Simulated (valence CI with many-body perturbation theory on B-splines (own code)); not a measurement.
Lv34+: electric-dipole lines

Calculated by configuration interaction combined with many-body perturbation theory (CI+MBPT): four valence electrons over a frozen Dirac-Fock core [Xe] 4f14 5d10, a basis of 7 s, 7 p, 7 d, 7 f, 4 g, 2 h functions for each j, with the one-electron correlation potential Σ1, the two-electron term Σ2, the three-electron term Σ3, Breit, model QED; selected CI, second order for the rest, scaled by the run's own slope (own B-spline code, finite nucleus).

The last digits are not significant, and no measured levels were compared; by estimate large intervals hold to a few tenths of a per cent, small ones and those within an open d or f shell to about a per cent. The start configuration was taken from a lighter ion of the sequence.

Lines 101 to 150 of 563 in falling wavelength, among levels below 489720 cm⁻¹, chosen from the strongest by gf and those to the six lowest levels. Wavelengths and rates use the calculated energies. Electric multipoles are in the length gauge, E1 and E2 with the static RPA response of the core. Weak lines are less certain than strong ones. Lines between different terms over intervals too small for the method are left out, as are lines whose strength nearly cancels. Where a level lies close to another of its J and parity, the split of strength between their lines is uncertain. The highest levels of a list are the least certain.

Levels are named by their leading jj configuration (3d3/2^4 stands for four electrons in 3d with j = 3/2), which in mixed levels can hold well under half, so a name can repeat and another be missing. Letters in brackets count levels of one name in rising energy.

| λ vac (Å) | Upper | Lower | A (s⁻¹) | S (a.u.) |
| --- | --- | --- | --- | --- |
| 857.6 | (5f5/2 5f7/2^2 6s) J=4 [a] | (5f5/2^2 5f7/2^2) J=3 [c] | 4.29e+04 | 1.20e-04 |
| 853.2 | (5f5/2 5f7/2^2 6s) J=7 [c] | (5f5/2 5f7/2^3) J=7 [a] | 1.51e+04 | 6.92e-05 |
| 852.2 | (5f5/2 5f7/2^2 6s) J=6 [c] | (5f5/2^2 5f7/2^2) J=6 [e] | 2.38e+04 | 9.44e-05 |
| 842.2 | (5f5/2 5f7/2^2 6s) J=3 [d] | (5f5/2 5f7/2^3) J=3 [a] | 6.09e+04 | 1.26e-04 |
| 839.1 | (5f5/2 5f7/2^2 6s) J=2 [c] | (5f5/2^2 5f7/2^2) J=1 [b] | 5.92e+04 | 8.63e-05 |
| 831.8 | (5f5/2 5f7/2^2 6s) J=6 [c] | (5f5/2^2 5f7/2^2) J=5 [e] | 6.74e+04 | 2.49e-04 |
| 831.1 | (5f5/2 5f7/2 6s^2) J=2 | (5f5/2 5f7/2^2 6s) J=3 [a] | 4.83e+04 | 6.85e-05 |
| 824.8 | (5f5/2 5f7/2^2 6s) J=5 [e] | (5f5/2 5f7/2^3) J=5 [a] | 2.29e+04 | 6.99e-05 |
| 824.0 | (5f5/2^2 5f7/2 6s) J=3 [e] | (5f5/2^2 5f7/2^2) J=4 [e] | 3.48e+04 | 6.73e-05 |
| 823.9 | (5f5/2 5f7/2^2 6s) J=7 [b] | (5f5/2^2 5f7/2^2) J=7 [c] | 3.40e+04 | 1.41e-04 |
| 816.2 | (5f5/2 5f7/2^2 6s) J=4 [f] | (5f5/2^2 5f7/2^2) J=4 [h] | 9.80e+04 | 2.37e-04 |
| 815.3 | (5f7/2^3 6s) J=7 | (5f5/2 5f7/2^3) J=8 [b] | 2.37e+05 | 9.49e-04 |
| 810.0 | (5f5/2 5f7/2^2 6s) J=6 [b] | (5f5/2^2 5f7/2^2) J=5 [d] | 4.36e+04 | 1.49e-04 |
| 808.6 | (5f5/2 5f7/2^2 6s) J=7 [c] | (5f5/2^2 5f7/2^2) J=6 [e] | 2.29e+04 | 8.97e-05 |
| 807.0 | (5f5/2^2 5f7/2 6s) J=6 [c] | (5f5/2^3 5f7/2) J=5 [c] | 6.49e+04 | 2.19e-04 |
| 807.0 | (5f5/2 5f7/2^2 6s) J=4 [c] | (5f5/2^2 5f7/2^2) J=5 [e] | 2.62e+04 | 6.12e-05 |
| 805.7 | (5f5/2 5f7/2^2 6s) J=3 [a] | (5f5/2^2 5f7/2^2) J=4 [e] | 4.59e+04 | 8.30e-05 |
| 804.2 | (5f5/2 5f7/2^2 6s) J=5 [a] | (5f5/2^2 5f7/2^2) J=4 [d] | 3.28e+04 | 9.25e-05 |
| 804.1 | (5f7/2^3 6s) J=1 | (5f5/2 5f7/2^3) J=2 [c] | 1.15e+05 | 8.86e-05 |
| 803.9 | (5f5/2^2 5f7/2 6s) J=5 [c] | (5f5/2^2 5f7/2^2) J=6 [a] | 3.00e+04 | 8.46e-05 |
| 801.5 | (5f5/2 5f7/2^2 6s) J=6 [a] | (5f5/2^2 5f7/2^2) J=6 [c] | 1.85e+04 | 6.11e-05 |
| 799.8 | (5f5/2 5f7/2^2 6s) J=7 [b] | (5f5/2^2 5f7/2^2) J=8 [c] | 2.04e+05 | 7.73e-04 |
| 798.6 | (5f5/2 5f7/2^2 6s) J=3 [e] | (5f5/2^2 5f7/2^2) J=4 [h] | 2.48e+05 | 4.36e-04 |
| 796.9 | (5f7/2^3 6s) J=5 [b] | (5f5/2 5f7/2^3) J=5 [d] | 6.19e+04 | 1.70e-04 |
| 793.1 | (5f5/2 5f7/2^2 6s) J=6 [d] | (5f5/2 5f7/2^3) J=7 [a] | 2.35e+04 | 7.53e-05 |
| 791.8 | (5f5/2^2 5f7/2 6s) J=3 [d] | (5f5/2^3 5f7/2) J=3 [c] | 7.85e+04 | 1.35e-04 |
| 786.2 | (5f5/2 5f7/2^2 6s) J=6 [a] | (5f5/2^2 5f7/2^2) J=7 [b] | 2.60e+04 | 8.10e-05 |
| 786.1 | (5f5/2 5f7/2^2 6s) J=3 [a] | (5f5/2^2 5f7/2^2) J=2 [d] | 4.03e+04 | 6.76e-05 |
| 777.2 | (5f5/2^2 5f7/2 6s) J=4 [a] | (5f5/2^3 5f7/2) J=5 [b] | 5.77e+04 | 1.20e-04 |
| 771.3 | (5f5/2 5f7/2^2 6s) J=2 [c] | (5f5/2^2 5f7/2^2) J=3 [e] | 7.72e+04 | 8.74e-05 |
| 769.7 | (5f5/2 5f7/2^2 6s) J=5 [d] | (5f5/2^2 5f7/2^2) J=6 [e] | 2.20e+05 | 5.45e-04 |
| 767.7 | (5f5/2 5f7/2^2 6s) J=5 [b] | (5f5/2^2 5f7/2^2) J=5 [d] | 6.12e+04 | 1.50e-04 |
| 757.0 | (5f5/2 5f7/2^2 6s) J=3 [c] | (5f5/2^2 5f7/2^2) J=2 [e] | 1.06e+05 | 1.58e-04 |
| 756.7 | (5f5/2 5f7/2^2 6s) J=1 [c] | (5f5/2^2 5f7/2^2) J=2 [e] | 3.77e+05 | 2.42e-04 |
| 755.2 | (5f7/2^3 6s) J=8 | (5f5/2 5f7/2^3) J=7 [b] | 2.79e+04 | 1.01e-04 |
| 754.5 | (5f5/2 5f7/2^2 6s) J=6 [d] | (5f5/2^2 5f7/2^2) J=6 [e] | 8.76e+04 | 2.41e-04 |
| 753.1 | (5f5/2 5f7/2^2 6s) J=5 [d] | (5f5/2^2 5f7/2^2) J=5 [e] | 3.20e+04 | 7.42e-05 |
| 752.0 | (5f5/2^2 5f7/2 6s) J=5 [c] | (5f5/2^3 5f7/2) J=6 [b] | 5.02e+04 | 1.16e-04 |
| 751.1 | (5f5/2 5f7/2 6s^2) J=1 | (5f5/2 5f7/2^2 6s) J=2 [a] | 2.66e+05 | 1.67e-04 |
| 744.9 | (5f7/2^3 6s) J=5 [a] | (5f5/2 5f7/2^3) J=5 [c] | 1.84e+05 | 4.13e-04 |
| 739.6 | (5f5/2 5f7/2^2 6s) J=3 [a] | (5f5/2^2 5f7/2^2) J=4 [d] | 1.08e+05 | 1.51e-04 |
| 739.5 | (5f7/2^3 6s) J=1 | (5f5/2^2 5f7/2^2) J=2 [g] | 1.39e+05 | 8.31e-05 |
| 738.4 | (5f5/2 5f7/2 6s^2) J=5 | (5f5/2^2 5f7/2 6s) J=4 [d] | 4.37e+04 | 9.56e-05 |
| 738.3 | (5f5/2 5f7/2^2 6s) J=5 [b] | (5f5/2^2 5f7/2^2) J=5 [c] | 3.30e+04 | 7.20e-05 |
| 734.6 | (5f5/2^2 5f7/2^2) J=4 [h] | (5f5/2^3 6s) J=5 | 3.70e+04 | 6.52e-05 |
| 734.6 | (5f5/2 5f7/2^2 6s) J=2 [d] | (5f5/2^2 5f7/2^2) J=2 [e] | 1.06e+05 | 1.03e-04 |
| 733.0 | (5f5/2^2 5f7/2 6s) J=5 [d] | (5f5/2^3 5f7/2) J=5 [c] | 7.72e+04 | 1.65e-04 |
| 732.8 | (5f5/2^2 5f7/2 6s) J=4 [b] | (5f5/2^3 5f7/2) J=4 [b] | 8.31e+04 | 1.45e-04 |
| 731.5 | (5f5/2 5f7/2^2 6s) J=3 [e] | (5f5/2 5f7/2^3) J=4 [a] | 8.85e+04 | 1.20e-04 |
| 725.9 | (5f5/2 5f7/2^2 6s) J=4 [d] | (5f5/2^2 5f7/2^2) J=4 [f] | 1.01e+05 | 1.71e-04 |

The calculation behind this needed 3.5 min of wall time on one thread of Intel Xeon at 2.3 GHz. The host was shared, so the time is rough.
